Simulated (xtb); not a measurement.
F2Y, doublet, at a GFN2-xTB geometry (such geometries of metal compounds can be far from the true shape) (the multiplicity is a formal guess); xtb with GFN2-xTB.

This input is right and runs as meant.

xtb was given this input:
```
$ xtb mol.xyz --gfn 2 --chrg 0 --uhf 1 --json

# file mol.xyz
3

Y      0.45016088     0.26732918     0.10553407
F     -1.35047617     0.49545990    -1.35079450
F     -0.60022097    -1.65388637     0.89348020
```

It converges to -10.78865 Eh.

Edit:
```diff
-$ xtb mol.xyz --gfn 2 --chrg 0 --uhf 1 --json
+$ xtb mol.xyz --gfn 2 --chrg 0 --uhf 2 --json
```

**Question.** What does the program do after this edit?

**Answer.** --uhf was given the multiplicity, not the number of unpaired electrons. The program accepts it and gives the same energy as the correct input, -10.78865 Eh, so here the slip does no harm.

Edit:
```diff
-F     -0.60022097    -1.65388637     0.89348020
+F    -0,60022097   -1.65388637    0.89348020
```

**Question.** What happens when this is run?

**Answer.** A coordinate of atom 3 has a decimal comma. The run ends without an error, but with the wrong result: -10.78418 Eh against -10.78865 Eh for the correct input (2.80 kcal/mol). Signs: gap 1.29 eV in place of 1.53 eV; gradient norm 0.021 Eh/bohr in place of 0.000 Eh/bohr.

Edit:
```diff
 3
-
```

**Question.** What happens when this is run?

**Answer.** The XYZ file lacks its comment line. The program stops before any SCF cycle: `-1- Error: Atom number missmatch in xyz file`.

Edit:
```diff
-F     -0.60022097    -1.65388637     0.89348020
+F    -0.60022097   -1.65388637
```

**Question.** Predict the outcome of the edited job.

**Answer.** The z coordinate of atom 3 was lost. The program stops before any SCF cycle: `-1- Error: Could not parse coordinates from xyz file`.
